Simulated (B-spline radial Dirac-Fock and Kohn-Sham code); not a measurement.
Scattering functions of Am²⁴⁺

System: Am²⁴⁺ in the configuration [Xe] 4f14 5d3.

These are calculated numbers from a B-spline atomic structure program; the model is Dirac-Fock orbitals of the configuration average with a finite nucleus. f₀ is the Fourier transform of the spherical electron density, S the Waller-Hartree incoherent function, and s = sin θ/λ.

```csv
s (Å⁻¹),f₀,S
0,71.000,0.000
0.05,70.818,0.153
0.1,70.279,0.604
0.15,69.398,1.325
0.2,68.203,2.278
0.25,66.728,3.414
0.3,65.013,4.684
0.35,63.103,6.042
0.4,61.046,7.448
0.45,58.886,8.872
0.5,56.668,10.294
0.6,52.207,13.087
0.7,47.912,15.783
0.8,43.934,18.365
0.9,40.340,20.810
1,37.134,23.090
1.1,34.279,25.186
1.2,31.729,27.105
1.4,27.364,30.508
1.6,23.784,33.525
1.8,20.877,36.302
2,18.577,38.897
2.5,14.882,44.684
3,12.735,49.368
3.5,10.981,52.908
4,9.339,55.565
5,6.779,59.340
6,5.385,61.969
```

f₀ starts at the number of electrons, 71, and has fallen to half at s ≈ 1.06 Å⁻¹. The sum of ⟨r²⟩ over the electrons is 9.884 bohr².
